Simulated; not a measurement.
```yaml
crystal:
  periodic: [false, false, false]
  atoms:
    - {symbol: C, position_ang: [-6.121627, 1.186684, 0.130149]}
    - {symbol: C, position_ang: [-5.208196, 0.235299, 0.490552]}
    - {symbol: C, position_ang: [-3.769156, 0.482041, 0.700162]}
    - {symbol: C, position_ang: [-2.898480, -0.322073, -0.307112]}
    - {symbol: C, position_ang: [-1.407157, -0.093759, -0.070367]}
    - {symbol: C, position_ang: [-0.550486, -0.874333, -1.068721]}
    - {symbol: C, position_ang: [0.951840, -0.581387, -0.957747]}
    - {symbol: C, position_ang: [1.572366, -1.002613, 0.372226]}
    - {symbol: C, position_ang: [3.104950, -0.956516, 0.400719]}
    - {symbol: C, position_ang: [3.667945, 0.459736, 0.252487]}
    - {symbol: C, position_ang: [5.196941, 0.450132, 0.396700]}
    - {symbol: S, position_ang: [5.928673, 2.106055, 0.326024]}
    - {symbol: H, position_ang: [-7.180572, 0.941720, 0.009324]}
    - {symbol: H, position_ang: [-5.819984, 2.226777, -0.033727]}
    - {symbol: H, position_ang: [-5.556431, -0.799204, 0.619150]}
    - {symbol: H, position_ang: [-3.535739, 1.557160, 0.635107]}
    - {symbol: H, position_ang: [-3.489350, 0.135775, 1.714894]}
    - {symbol: H, position_ang: [-3.172216, -0.020617, -1.333011]}
    - {symbol: H, position_ang: [-3.137590, -1.396561, -0.219896]}
    - {symbol: H, position_ang: [-1.179741, 0.985310, -0.153613]}
    - {symbol: H, position_ang: [-1.157761, -0.386050, 0.965026]}
    - {symbol: H, position_ang: [-0.727409, -1.957567, -0.936446]}
    - {symbol: H, position_ang: [-0.879104, -0.635006, -2.095551]}
    - {symbol: H, position_ang: [1.464994, -1.113630, -1.779796]}
    - {symbol: H, position_ang: [1.116510, 0.497007, -1.136381]}
    - {symbol: H, position_ang: [1.178742, -0.380942, 1.196346]}
    - {symbol: H, position_ang: [1.267472, -2.040501, 0.600410]}
    - {symbol: H, position_ang: [3.454761, -1.388075, 1.354764]}
    - {symbol: H, position_ang: [3.515104, -1.600214, -0.399113]}
    - {symbol: H, position_ang: [3.397744, 0.883457, -0.730237]}
    - {symbol: H, position_ang: [3.232138, 1.122500, 1.019805]}
    - {symbol: H, position_ang: [5.510005, 0.049795, 1.373704]}
    - {symbol: H, position_ang: [5.668368, -0.167793, -0.387607]}
    - {symbol: H, position_ang: [5.562457, 2.397413, -0.948216]}
basis:
  gaussian: {orbitals: def2-TZVP, initial_orbitals: start.molden}
total_charge: 1
magnetization: {spin_polarized: true, initial_magnetization: 1}
hamiltonian: {xc: pbe0, dispersion: d4}
scf: {omitted_lower_state_checks: [starts]}
output: {orbitals: {seedname: orbitals}}
```

The file start.molden holds the orbitals of an earlier run on this structure, at another level or in another basis.

```sh
$ dft run in.yaml --threads 4 --pin off --events-out ev --progress --plain --max-ram 6963MiB
```

**Question.** Does this run fit into the memory that it is given?

**Answer.** No. It has 510 basis functions, and the program plans for 8 GiB where 7 GiB are given.

The PBE0-D4/def2-TZVP single point behind this (34 atoms in its input) lasted 10 s of wall time on 4 threads of Arm Neoverse V2. The host was shared, so the time is rough. The program was a development build.
